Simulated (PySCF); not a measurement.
Choosing a molecule for a target property.

Species are written as SMILES; each is one conformer at its optimised geometry, gas phase, non-relativistic unless stated. Electronic properties by PySCF.

Dipoles, sizes and rotational constants follow the conformer. The torsions of the flexible species, by atom-mapped SMILES:
- `[NH2:1][Si@@H:2]([SiH3:3])[c:4]1[cH:5][cH:6][cH:7][cH:8][cH:9]1`: N1–Si2–C4–C5 -31°, H–N1–Si2–Si3 43°, H–N1–Si2–Si3 -177°
- `[CH3:1][C:2]#[C:3][C:4]#[C:5][CH2:6][N:7]([SiH3:8])[SiH3:9]`: C5–C6–N7–Si8 -85°
- `[SiH3:1][NH:2][SiH2:3][c:4]1[cH:5][cH:6][cH:7][cH:8][cH:9]1`: Si1–N2–Si3–C4 -134°, N2–Si3–C4–C5 -151°

(1) Wanted: smallest rotational constant between 0.5 GHz and 0.7 GHz (PBE0-D3(BJ)/def2-SVP) and electronic spatial extent ⟨r²⟩ about the centre of nuclear charge below 2700 bohr² (B3LYP/def2-SVPD), at PBE0-D3(BJ)/def2-SVP geometries. Which candidate meets both?
A. `CC#CC#CCN([SiH3])[SiH3]`
B. `N[Si@@H]([SiH3])c1ccccc1`
C. `Clc1cnc(Cl)o1`
D. `[SiH3]N[SiH2]c1ccccc1`

Results:

(1) B. Computed values:
| species | smallest rotational constant | electronic spatial extent ⟨r²⟩ about the centre of nuclear charge |
| --- | --- | --- |
| CC#CC#CCN([SiH3])[SiH3] | 0.374 GHz | 3043 bohr² |
| [SiH3]N[SiH2]c1ccccc1 | 0.467 GHz | 2359 bohr² |
| N[Si@@H]([SiH3])c1ccccc1 | 0.610 GHz | 2018 bohr² |
| Clc1cnc(Cl)o1 | 0.842 GHz | 1178 bohr² |

Wall times with 8 to 20 atoms in the input: PBE0-D3(BJ)/def2-SVP geometry optimisation (4 runs), 18 s to 5.6 min each; TDDFT B3LYP/def2-SVPD (4 runs), 15 s to 7.5 min each. They ran on one thread of various AMD EPYC, Arm Neoverse and Intel Xeon processors. The times give a sense of scale, and aren't a controlled comparison. The hosts were shared, so the times are rough.
